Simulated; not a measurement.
Reactions of C2H5NO, SMILES `C=NCO`.

Program: an electronic-structure code. Geometries: PBE0-D4/def2-TZVP. ΔE: electronic, gas phase. CCSD(T)/CBS adds triple-zeta CCSD(T) − MP2 to the extrapolated MP2 energy (def2 sets, frozen cores). This one scheme is used for every species. DFT in def2-TZVPP. Triplets are unrestricted, without spin–orbit coupling. Elements past krypton have def2 core potentials. For Sb, Te outer-core shells are correlated without core-valence functions, which leaves a few kJ/mol of doubt a bond. Each species was taken in one conformer, which may not be the lowest.

| reaction | B2PLYP (kJ/mol) | CCSD/CBS(def2) (kJ/mol) | ωB97X-V (kJ/mol) |
| --- | --- | --- | --- |
| `C=NCO` + H₂Te → `C=NC[TeH]` + H₂O | -35 | -41 | -26 |
| `C=NCO` → `[CH2]` (triplet) + `C=NO` | 510 | 512 | 526 |
| `C=NCO` → `CC(N)=O` | -160 | -151 | -163 |
| `C=NCO` + `OBO` → `OBOCO` + `C=N` | 22 | 23 | 20 |
| `C=NCO` + H₂O → `OCO` + `C=N` | 11 | 16 | 10 |
| `C=NCO` → `C1NCO1` | 69 | 62 | 48 |
| `C=NCO` + `[OH][SbH2]` → `C=NC[O][SbH2]` + H₂O | -4 | -10 | -6 |
| `C=NCO` → `NC1CO1` | 25 | 24 | 10 |
| `C=NCO` → `N=CCO` | -32 | -33 | -33 |
| `C=NCO` → `C/C=N/O` | 63 | 69 | 59 |

Give the CCSD(T)/CBS values in the same order. (Estimate.)

The calculation gave: -47, 520, -151, 24, 17, 65, -13, 23, -33, 65 kJ/mol.

Largest T1 diagnostic: 0.014, for `[OH][SbH2]`.

Wall-clock times of runs on species here (3 to 11 atoms): PBE0-D4/def2-TZVPP single point (17 runs), 0.2 to 4.9 s each; PBE0-D4/def2-TZVP vibrational analysis (12 runs), 0.8 s to 1.7 min each. They ran on 2 to 4 threads of various AMD EPYC, Arm Neoverse and Intel Xeon processors (where recorded). Some hosts were shared, so the times are rough. The program was a development build.
